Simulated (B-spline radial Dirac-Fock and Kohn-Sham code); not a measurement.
The L2-M23M23 Auger spectrum of Bk²¹⁺

System: berkelium as Bk²¹⁺, configuration 1s2 2s2 2p6 3s2 3p6 3d10 4s2 4p6 4d10 4f14 5s2 5p6 5d8.

Model: multi-electron Dirac-Fock with separately optimised hole states, Breit and Lamb-shift corrections added in first order. Program: a radial B-spline solver. The two-hole levels come from diagonalising the Coulomb interaction among the jj configurations; intensities are independent-particle Coulomb rates. Kinetic energies are from the vacuum level. The model has no electron correlation. Open outer shells are spectators and are not coupled to the holes.

| kinetic energy (eV) | J | leading jj holes (weight) | leading LS term (weight) |
| --- | --- | --- | --- |
| 11447.3 | 0 | M2M2 (1.00) | ³P0 (0.66) |
| 12625.9 | 2 | M2M3 (1.00) | ¹D2 (0.67) |
| 12639.0 | 1 | M2M3 (1.00) | ³P1 (1.00) |
| 13777.0 | 0 | M3M3 (1.00) | ¹S0 (0.66) |
| 13803.3 | 2 | M3M3 (1.00) | ³P2 (0.67) |

The intensity is shared as follows: 12625.9 eV 47.5 %, 11447.3 eV 29.5 %, 12639.0 eV 22.0 %, 13777.0 eV 0.6 %, 13803.3 eV 0.4 %.

The strongest line, by its leading LS label ¹D2, lies at 12625.9 eV. The mean weight of the leading component is 1.00 in jj and 0.73 in LS coupling, so jj labels describe these levels better.

Values without a named source are computed, but for edge energies of neutral atoms, which are taken from tables.
